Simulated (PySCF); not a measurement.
# Deuteron quadrupole couplings in `C[SiH2][C@H]([SiH3])[SiH2]C[SiH3]`

C₃H₁₆Si₄.
Geometry (PBE0-D3(BJ)/def2-SVP, Å), atoms numbered from 1 in this order:
```
atom  x, y, z in Å
C1     2.5813   -0.5988   -1.0114
Si2    1.3960    0.8226   -0.6900
C3     0.2838    0.4783    0.7999
Si4    1.2590    0.3833    2.4090
Si5   -0.8347   -1.0223    0.5661
C6    -1.8967   -0.8700   -0.9805
Si7   -2.9587    0.6800   -1.0687
H8     3.2120   -0.3800   -1.8866
H9     2.0365   -1.5352   -1.2091
H10    3.2435   -0.7690   -0.1484
H11    0.5494    1.0467   -1.9061
H12    2.1665    2.0830   -0.4425
H13   -0.3798    1.3597    0.9014
H14    2.0994    1.6080    2.5893
H15    2.1648   -0.8074    2.4007
H16    0.3385    0.2589    3.5812
H17   -1.7309   -1.1676    1.7574
H18    0.0114   -2.2558    0.4829
H19   -1.2507   -0.9062   -1.8748
H20   -2.5589   -1.7519   -1.0296
H21   -3.8705    0.6427   -2.2533
H22   -3.7923    0.8055    0.1678
H23   -2.1023    1.9015   -1.1740
```

Level: PBE0/pcSseg-1 (PySCF, non-relativistic); Q(2H) = 0.00286 b; rigid geometry, the same for H and D, with no vibrational averaging.

Tabulate Vzz, the asymmetry η and χzz = 234.96 MHz × Q × Vzz for every hydrogen position.

```json
{"atom": "H8", "bonded to": "C1", "bond length (Å)": "1.101", "Vzz (au)": "0.2987", "η": "0.01", "χzz (kHz)": "201"}
{"atom": "H9", "bonded to": "C1", "bond length (Å)": "1.101", "Vzz (au)": "0.2972", "η": "0.01", "χzz (kHz)": "200"}
{"atom": "H10", "bonded to": "C1", "bond length (Å)": "1.101", "Vzz (au)": "0.2973", "η": "0.01", "χzz (kHz)": "200"}
{"atom": "H11", "bonded to": "Si2", "bond length (Å)": "1.499", "Vzz (au)": "0.1391", "η": "0.02", "χzz (kHz)": "93"}
{"atom": "H12", "bonded to": "Si2", "bond length (Å)": "1.498", "Vzz (au)": "0.1388", "η": "0.01", "χzz (kHz)": "93"}
{"atom": "H13", "bonded to": "C3", "bond length (Å)": "1.108", "Vzz (au)": "0.2911", "η": "0.01", "χzz (kHz)": "196"}
{"atom": "H14", "bonded to": "Si4", "bond length (Å)": "1.496", "Vzz (au)": "0.1393", "η": "0.02", "χzz (kHz)": "94"}
{"atom": "H15", "bonded to": "Si4", "bond length (Å)": "1.496", "Vzz (au)": "0.1399", "η": "0.02", "χzz (kHz)": "94"}
{"atom": "H16", "bonded to": "Si4", "bond length (Å)": "1.496", "Vzz (au)": "0.1398", "η": "0.02", "χzz (kHz)": "94"}
{"atom": "H17", "bonded to": "Si5", "bond length (Å)": "1.498", "Vzz (au)": "0.1385", "η": "0.02", "χzz (kHz)": "93"}
{"atom": "H18", "bonded to": "Si5", "bond length (Å)": "1.498", "Vzz (au)": "0.1391", "η": "0.01", "χzz (kHz)": "94"}
{"atom": "H19", "bonded to": "C6", "bond length (Å)": "1.104", "Vzz (au)": "0.2952", "η": "0.00", "χzz (kHz)": "198"}
{"atom": "H20", "bonded to": "C6", "bond length (Å)": "1.104", "Vzz (au)": "0.2958", "η": "0.00", "χzz (kHz)": "199"}
{"atom": "H21", "bonded to": "Si7", "bond length (Å)": "1.495", "Vzz (au)": "0.1400", "η": "0.01", "χzz (kHz)": "94"}
{"atom": "H22", "bonded to": "Si7", "bond length (Å)": "1.497", "Vzz (au)": "0.1390", "η": "0.02", "χzz (kHz)": "93"}
{"atom": "H23", "bonded to": "Si7", "bond length (Å)": "1.495", "Vzz (au)": "0.1403", "η": "0.02", "χzz (kHz)": "94"}
```

Average by the element that carries the hydrogen.

on C: 199 kHz over 6 positions, mean bond length 1.103 Å; on Si: 94 kHz over 10 positions, mean bond length 1.497 Å.

A static deuteron (I = 1) shows a doublet split by (3/2)χ, (3/4)χ(1 + η) and (3/4)χ(1 − η) with the field along z, y and x of the gradient. What are these for H21?

With |χ| = 94.1 kHz and η = 0.014: 141, 72 and 70 kHz, to first order and without motion.

Isolated species at its PBE0-D3(BJ)/def2-SVP geometry (one conformer only). The basis is small and wasn't made for field gradients, so the couplings can be 20 % off.

The PBE0/pcSseg-1 NMR shielding run behind this (23 atoms in its input) needed 90 s of wall time on one thread of Arm Neoverse N1, with a peak memory of 1.1 GiB. The host was shared with other jobs.
